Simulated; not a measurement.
Reaction (redistribution): `C[SiH2]C[SiH2]F` + `CO[Si](Cl)(Cl)Cl` → `C[SiH2]C[SiH2]Cl` + `CO[Si](F)(Cl)Cl`

Gas-phase electronic energies from the program, PBE0-D4/def2-TZVP geometries. CCSD(T)/CBS is the MP2 limit (def2-TZVPP, def2-QZVPP) plus CCSD(T) − MP2 in def2-TZVPP, frozen cores. Functionals use def2-TZVPP. One conformer a species, not always the lowest.

```
         level  ΔE (kJ/mol)
       ωB97M-V        -11.6
        B2PLYP        -13.9
           PBE        -13.4
MP2/def2-TZVPP        -11.4
```

Task: What does CCSD(T)/CBS give? (An estimate is asked.)

Result: The calculation gave: -12.8 kJ/mol. The listed levels differ from it by 1.2, -1.1, -0.6, 1.4 kJ/mol.

Largest T1 diagnostic among the species: 0.011.

The D4 term adds +5.0 kJ/mol with B3LYP and +2.7 kJ/mol with PBE0; it sums over pairs of atoms, weighted by their polarisabilities, and B3LYP, whose exchange is more repulsive, gets the larger term. In def2-TZVPP, CCSD(T) changes the Hartree–Fock value by +6.1 kJ/mol (the triples alone add +1.3 kJ/mol) and MP2 changes it by +9.1 kJ/mol.

B3LYP here is the variant with VWN-RPA as its local correlation; programs differ in this.

CCSD(T)/CBS has its own doubt, a few kJ/mol and more with outer-core shells, so smaller differences from it don't rank the levels.

Wall-clock times of runs on species here: CCSD(T)/def2-TZVPP single point (4 runs), 6 s to 15 min each. They ran on 2 to 4 threads of AMD EPYC 7R13 or Arm Neoverse V1 (where recorded), plus one NVIDIA H100 GPU for one of the runs. Some shared hosts and GPUs; development build.
